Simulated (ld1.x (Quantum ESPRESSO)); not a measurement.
PBE PAW dataset for carbon (C), non-relativistic all-electron reference.

ld1.x (Quantum ESPRESSO) 7.5 was run on this input:

```
&input
   title='C', zed=6., rel=0, dft='PBE', iswitch=3,
   config='[He] 2s2 2p0',
   nld=2, rlderiv=1.40, eminld=-5.0, emaxld=5.0, deld=0.02
 /
 &inputp
   pseudotype=3, lpaw=.true., tm=.true., lloc=-1, rcloc=1.20,
   nlcc=.false.,
   which_augfun='BESSEL', rmatch_augfun=0.75,
   file_pseudopw='C.UPF', file_wfcaegen='ae.wfc', file_wfcncgen='nc.wfc', file_beta='beta', file_chi='chi', file_wfcusgen='us.wfc'
 /
4
2S  1  0   2.00   0.00  0.70  0.85  0.0
2S  1  0   0.00  -2.40  0.70  0.85  0.0
2P  2  1   0.00   0.00  1.20  1.30  0.0
2P  2  1   0.00  -1.25  1.20  1.30  0.0
 &test
   configts(1)='2s2 2p0'
 /
```

Command:

```bash
ld1.x < C.in > C.out
```

The program printed (shortened: banner, matrices, multipoles, cross overlaps and the repeated all-electron block are left out):

```
Program LD1 v.7.5
     --------------------------- All-electron run ----------------------------

     C

     atomic number is  6.00
     dft =PBE   lsd =0 sic =0 latt =0  beta=0.20 tr2=1.0E-14
     Exchange-correlation= PBE
                           (   1   4   3   4   0   0   0)
     mesh =1073 r(mesh) = 100.30751 a.u. xmin = -7.00 dx = 0.01250
     1 Ry =  13.60569312 eV

     n l     nl                  e(Ry)          e(Ha)          e(eV)
     1 0     1S 1( 2.00)       -22.6684       -11.3342      -308.4199
     2 0     2S 1( 2.00)        -2.9665        -1.4832       -40.3608
     2 1     2P 1( 0.00)        -2.3349        -1.1674       -31.7676

     final scf error:  6.2E-15 reached in  25 iterations

     Etot =     -72.922568 Ry,     -36.461284 Ha,    -992.162083 eV

     Ekin =      72.752247 Ry,      36.376123 Ha,     989.844742 eV
     Encl =    -161.024585 Ry,     -80.512292 Ha,   -2190.851084 eV
     Eh   =      24.070798 Ry,      12.035399 Ha,     327.499897 eV
     Exc  =      -8.721029 Ry,      -4.360514 Ha,    -118.655638 eV

     normalization and overlap integrals

     s(1S/1S) =  1.000000  <r> =   0.2703  <r2> =    0.0989  r(max) =   0.1730
     s(2S/2S) =  1.000000  <r> =   1.3620  <r2> =    2.1864  r(max) =   1.1283
     s(2P/2P) =  1.000000  <r> =   1.3204  <r2> =    2.1397  r(max) =   1.0210

     ------------------------ End of All-electron run ------------------------

     --------------------- Generating PAW atomic setup --------------------

      Generating local potential from pseudized AE potential:
      Matching radius rcloc =   1.2000

      Local pseudo, rcloc= 1.201 Estimated cut-off energy=    15.75 Ry

      Computing core charge for PAW:

       r > 0.58 : true rho core
       r < 0.58 : rho core = a sin(br)/r    a=   2.74  b=   4.57

      Integrated core pseudo-charge :   0.47
      Wfc-us  2S rcutus= 0.846  Estimated cut-off energy=    57.22 Ry
      Wfc-us  2S rcutus= 0.846  Estimated cut-off energy=    57.91 Ry
      Wfc-us  2P rcutus= 1.295  Estimated cut-off energy=    45.84 Ry
      Wfc-us  2P rcutus= 1.295  Estimated cut-off energy=    49.59 Ry

     Required augmentation: BESSEL   radius:    0.750000
     Suggested rho cutoff for augmentation:  95.25 Ry

     Estimated PAW energy =  -15.191153 Ryd

     ------------------- End of pseudopotential generation -------------------

     Computing logarithmic derivative in   1.40426
     Computing logarithmic derivative in   1.40426
     Computing the partial wave expansion
     R is outside the sphere for l=    0 j= 0.00
     R is outside the sphere for l=    0 j= 0.00
     R is outside the sphere for l=    1 j= 0.00
     R is outside the sphere for l=    1 j= 0.00

     ---------------------- Testing the pseudopotential ----------------------

     C

     atomic number is  6.00   valence charge is  4.00
     dft = SLA  PW   PBX  PBC   lsd =0 sic =0 latt =0  beta=0.20 tr2=1.0E-14
     mesh =1073 r(mesh) = 100.30751 xmin = -7.00 dx = 0.01250

     n l     nl             e AE (Ry)        e PS (Ry)    De AE-PS (Ry)
     1 0     2S   1( 2.00)       -2.96647       -2.96647       -0.00000
     2 1     2P   1( 0.00)       -2.33488       -2.33488       -0.00000

     eps = 5.3E-16  iter =  4

     Etot =     -72.922568 Ry,     -36.461284 Ha,    -992.162083 eV
     Etotps =   -15.191148 Ry,      -7.595574 Ha,    -206.686101 eV

     Ekin =       8.873569 Ry,       4.436785 Ha,     120.731063 eV
     Encl =     -18.000825 Ry,      -9.000412 Ha,    -244.913695 eV
     Ehrt =       2.657140 Ry,       1.328570 Ha,      36.152232 eV
     Ecxc =      -8.721033 Ry,      -4.360517 Ha,    -118.655702 eV

     ---------------------- End of pseudopotential test ----------------------
```

Note: ghost state, extra bound levels that the all-electron valence spectrum of the same l lacks: s at -119.6 eV. A true bound ghost makes a file unfit for plane-wave use.

Generation and configuration tests took about 0.9 s on one core of a shared server CPU.

Transferability test of the new file with ld1.x, input:

```
&input
   title='C', zed=6., rel=0, dft='PBE', iswitch=2,
   config='[He] 2s2 2p0'
 /
 &test
   file_pseudo='C.UPF', nconf=8,
   configts(1)='2s2 2p0',
   configts(2)='2s2 2p2',
   configts(3)='2s2 2p1',
   configts(4)='2s1 2p0',
   configts(5)='2s1 2p3',
   configts(6)='2s0 2p4',
   configts(7)='2s2 2p1.5',
   configts(8)='2s1 2p2'
 /
```

```bash
ld1.x < C.test.in > C.test.out
```

Pseudopotential blocks of its output, shortened (energy terms left out; the distinct warnings before each block abridged to one line each):

```
     ---------------------- Testing the pseudopotential ----------------------

     n l     nl             e AE (Ry)        e PS (Ry)    De AE-PS (Ry)
     1 0     2S   1( 2.00)       -2.96647       -2.96647       -0.00000
     2 1     2P   1( 0.00)       -2.33488       -2.33488       -0.00000

     eps = 5.3E-16  iter =  4

     Etot =     -72.922568 Ry,     -36.461284 Ha,    -992.162081 eV
     Etotps =   -15.191148 Ry,      -7.595574 Ha,    -206.686101 eV

     ---------------------- End of pseudopotential test ----------------------

          BEWARE! Errors in PS-KS equations
     Warning: n=1, l=0 expected 0 nodes, found 1
     Warning: n=2, l=1 expected 0 nodes, found 1
     ---------------------- Testing the pseudopotential ----------------------

     n l     nl             e AE (Ry)        e PS (Ry)    De AE-PS (Ry)
     1 0     2S   1( 2.00)       -1.00980       -1.00980        0.00000
     2 1     2P   1( 2.00)       -0.38872       -0.11661       -0.27210  !

     eps = 1.8E-24  iter =  4

     Etot =     -75.496848 Ry,     -37.748424 Ha,   -1027.186944 eV
     Etotps =    -9.207252 Ry,      -4.603626 Ha,    -125.271046 eV
     dEtot_ae =      -2.574280 Ry
     dEtot_ps =       5.983896 Ry,   Delta E=      -8.558176 Ry

     ---------------------- End of pseudopotential test ----------------------

          ---------------------- Testing the pseudopotential ----------------------

     n l     nl             e AE (Ry)        e PS (Ry)    De AE-PS (Ry)
     1 0     2S   1( 2.00)       -1.89219       -1.89195       -0.00024
     2 1     2P   1( 1.00)       -1.25009       -1.24991       -0.00018

     eps = 1.1E-15  iter = 10

     Etot =     -74.698268 Ry,     -37.349134 Ha,   -1016.321708 eV
     Etotps =   -16.966715 Ry,      -8.483357 Ha,    -230.843911 eV
     dEtot_ae =      -1.775700 Ry
     dEtot_ps =      -1.775566 Ry,   Delta E=      -0.000134 Ry

     ---------------------- End of pseudopotential test ----------------------

          ---------------------- Testing the pseudopotential ----------------------

     n l     nl             e AE (Ry)        e PS (Ry)    De AE-PS (Ry)
     1 0     2S   1( 1.00)       -4.12179       -4.12523        0.00344
     2 1     2P   1( 0.00)       -3.53530       -3.53774        0.00244

     eps = 6.7E-16  iter = 18

     Etot =     -69.381938 Ry,     -34.690969 Ha,    -943.989360 eV
     Etotps =   -11.649164 Ry,      -5.824582 Ha,    -158.494957 eV
     dEtot_ae =       3.540630 Ry
     dEtot_ps =       3.541984 Ry,   Delta E=      -0.001354 Ry

     ---------------------- End of pseudopotential test ----------------------

          ---------------------- Testing the pseudopotential ----------------------

     n l     nl             e AE (Ry)        e PS (Ry)    De AE-PS (Ry)
     1 0     2S   1( 1.00)       -1.04274       -1.04284        0.00010
     2 1     2P   1( 3.00)       -0.41995       -0.41994       -0.00000

     eps = 3.2E-15  iter = 24

     Etot =     -74.874839 Ry,     -37.437420 Ha,   -1018.724087 eV
     Etotps =   -17.143122 Ry,      -8.571561 Ha,    -233.244058 eV
     dEtot_ae =      -1.952271 Ry
     dEtot_ps =      -1.951974 Ry,   Delta E=      -0.000298 Ry

     ---------------------- End of pseudopotential test ----------------------

          ---------------------- Testing the pseudopotential ----------------------

     n l     nl             e AE (Ry)        e PS (Ry)    De AE-PS (Ry)
     1 0     2S   1( 0.00)       -1.07169       -1.07149       -0.00020
     2 1     2P   1( 4.00)       -0.44774       -0.44774       -0.00000

     eps = 1.7E-16  iter =  9

     Etot =     -74.251418 Ry,     -37.125709 Ha,   -1010.242003 eV
     Etotps =   -16.519692 Ry,      -8.259846 Ha,    -224.761862 eV
     dEtot_ae =      -1.328850 Ry
     dEtot_ps =      -1.328544 Ry,   Delta E=      -0.000306 Ry

     ---------------------- End of pseudopotential test ----------------------

          ---------------------- Testing the pseudopotential ----------------------

     n l     nl             e AE (Ry)        e PS (Ry)    De AE-PS (Ry)
     1 0     2S   1( 2.00)       -1.42320       -1.42302       -0.00018
     2 1     2P   1( 1.50)       -0.78821       -0.78809       -0.00012

     eps = 1.4E-16  iter = 10

     Etot =     -75.205420 Ry,     -37.602710 Ha,   -1023.221861 eV
     Etotps =   -17.473787 Ry,      -8.736893 Ha,    -237.742980 eV
     dEtot_ae =      -2.282852 Ry
     dEtot_ps =      -2.282639 Ry,   Delta E=      -0.000213 Ry

     ---------------------- End of pseudopotential test ----------------------

          ---------------------- Testing the pseudopotential ----------------------

     n l     nl             e AE (Ry)        e PS (Ry)    De AE-PS (Ry)
     1 0     2S   1( 1.00)       -1.89887       -1.89898        0.00011
     2 1     2P   1( 2.00)       -1.25677       -1.25669       -0.00008

     eps = 2.3E-15  iter =  9

     Etot =     -74.056137 Ry,     -37.028068 Ha,   -1007.585071 eV
     Etotps =   -16.324470 Ry,      -8.162235 Ha,    -222.105730 eV
     dEtot_ae =      -1.133569 Ry
     dEtot_ps =      -1.133322 Ry,   Delta E=      -0.000247 Ry

     ---------------------- End of pseudopotential test ----------------------
```
